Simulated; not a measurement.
Values are calculated unless marked as measured or tabulated.
Species: Dy XLVIII. Configuration: [Ar] 3d1. Code: a radial shooting solver on a logarithmic mesh with Libxc functionals. Model: Dirac Kohn-Sham, revPBE, spin-unpolarised, spherical densities, point nucleus; open shells are shared between the two j in proportion to 2j + 1.

Normalised radial functions P(r) = r R(r) (large component), r in bohr:

```
   r/bohr * 2p3/2, o 3d5/2 (the largest magnitude, 3.42, reaches the edge; | marks zero, & curves that meet)
 0.001816 &
 0.002015 &
 0.002254 o*
 0.002501 o*
 0.002797 o*
 0.003104 o*
 0.003472 o*
 0.003883 o *
 0.004309 o *
 0.004819 o *
 0.005348 o  *
 0.005981 o  *
 0.006637 o   *
 0.007423 o    *
 0.008303 o     *
 0.009213 o      *
  0.01031 o        *
  0.01143 o         *
  0.01279 o           *
  0.01419 o             *
  0.01587 |o               *
  0.01775 |o                 *
   0.0197 |o                    *
  0.02204 | o                       *
  0.02445 | o                          *
  0.02735 |  o                             *
  0.03035 |  o                                 *
  0.03394 |   o                                    *
  0.03796 |     o                                      *
  0.04212 |      o                                        *
  0.04712 |        o                                         *
  0.05228 |          o                                         *
  0.05848 |            o                                         *
  0.06489 |               o                                      *
  0.07258 |                  o                                  *
  0.08118 |                      o                            *
  0.09007 |                         o                     *
   0.1007 |                            o             *
   0.1118 |                                o    *
    0.125 |                               *  o
   0.1387 |                         *          o
   0.1552 |                   *                 o
   0.1736 |             *                       o
   0.1926 |         *                          o
   0.2154 |     *                           o
    0.239 |   *                         o
   0.2674 | *                      o
   0.2967 |*                  o
   0.3318 |*             o
   0.3712 *          o
   0.4118 *      o
   0.4606 *   o
   0.5111 * o
   0.5717 *o
   0.6344 *o
   0.7096 &
```

2p3/2: eigenvalue -10619.6 eV, 0 radial nodes, <r> = 0.0806 bohr, 90 % of the charge inside 0.130 bohr. 3d5/2: eigenvalue -3864.7 eV, 0 radial nodes, <r> = 0.191 bohr, 90 % of the charge inside 0.291 bohr.

Timing: the run behind this took 0.08 s of wall time on one thread (processor not recorded).
